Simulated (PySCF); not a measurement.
Task: Write Cartesian coordinates for `[H][Pd]([H])(<-[C-]#[N+]C)<-[C-]#[N+]C` (cis-PdH2(CNMe)2) as optimised with PBE0-D3(BJ)/def2-SVP. (Singlet state.)

Result: 
```xyz
15
C4H8N2Pd angstrom
Pd     1.1122    1.2019   -0.0631
H      2.6580    1.5058   -0.1689
H      1.2823    2.7706   -0.1148
C     -0.8682    1.3976    0.0492
N     -2.0155    1.6200    0.1007
C     -3.3798    1.9471    0.1509
H     -3.6756    2.1757    1.1855
H     -3.9896    1.1068   -0.2130
H     -3.5814    2.8288   -0.4756
C      1.4689   -0.7596   -0.0450
N      1.7797   -1.8873   -0.0563
C      2.2058   -3.2247   -0.0732
H      2.8447   -3.4070   -0.9503
H      1.3413   -3.9037   -0.1173
H      2.7845   -3.4482    0.8353
```

Any rigid rotation of these coordinates is as good. Atoms count from 1 in this order. The 7 heavy atoms lie in one plane (0.007 Å rms). The C–N distances run from 1.170 Å (C10–N11) to 1.404 Å (N5–C6), a spread of 0.234 Å. Pd1 (palladium bonded to 2 C and 2 H) has angles from 72.6° to 163.4°.

Bonds between heavy atoms (Å): Pd1–C4 1.993, Pd1–C10 1.994, C4–N5 1.170, N5–C6 1.404, C10–N11 1.170, N11–C12 1.404.

Theory: PBE0-D3(BJ)/def2-SVP geometry optimisation, gas phase, def2 core potentials past Kr in PySCF.

Point group: near Cs, missed by 0.34 Å at most; the miss may be what the optimiser left on a soft mode. Stationary, but not proved a minimum.

Run time: the PBE0-D3(BJ)/def2-SVP geometry optimisation behind this (15 atoms in its input) took 5.3 min of wall time on one thread of Intel Xeon Platinum 8488C, with a peak memory of 0.58 GiB. The host was shared, so the time is rough.
